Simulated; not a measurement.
Stepwise reaction of `C[Si](C)(N)F` with water, as a gas-phase model of exchange steps in deposition or etching. ΔE in kJ/mol; ΔG adds harmonic PBE0-D4 terms to CCSD(T)/CBS, at 1 bar.

Calculated with an electronic-structure code (gas phase, PBE0-D4/def2-TZVP geometries, no zero-point term in ΔE). CCSD(T)/CBS adds triple-zeta CCSD(T) − MP2 to the extrapolated MP2 energy (def2 sets, frozen cores). This one scheme is used for every species. DFT in def2-TZVPP. B3LYP here is the variant with VWN-RPA as its local correlation; programs differ in this. One conformer a species, not always the lowest.

```tsv
step	reaction	PBE-D4	B3LYP-D4	ωB97M-V	CCSD(T)/CBS	ΔG(600 K)
1	`C[Si](C)(N)F` + H₂O → `C[Si](N)(O)F` + CH₄	-106.5	-118.3	-115.7	-113.2	-104.9
2	`C[Si](N)(O)F` + H₂O → `N[Si](O)(O)F` + CH₄	-105.9	-117.5	-115.4	-113.9	-100.7
```

(1) By hand: ΔE of the 2 steps together at CCSD(T)/CBS.

Answers

(1) (-113.2) + (-113.9) = -227.1 kJ/mol, or -113.6 kJ/mol a step.

In ΔE the steps differ by no more than 0.7 kJ/mol. All are downhill at CCSD(T)/CBS. ΔG lies between -104.9 and -100.7 kJ/mol a step. PBE-D4 differs from CCSD(T)/CBS by 6.7 to 8.0 kJ/mol a step. Isolated molecules leave out the surface, adducts and barriers. Largest T1 diagnostic: 0.011.

Wall-clock times of runs on species here (3 to 13 atoms): PBE-D4/def2-TZVPP single point (5 runs), 0.25 to 2.4 s each; PBE0-D4/def2-TZVP vibrational analysis (5 runs), 0.8 s to 2.5 min each. They ran on 2 to 4 threads of Intel Xeon 6975P-C or Intel Xeon at 2.8 GHz (where recorded). Some hosts were shared, and the program was a development build.
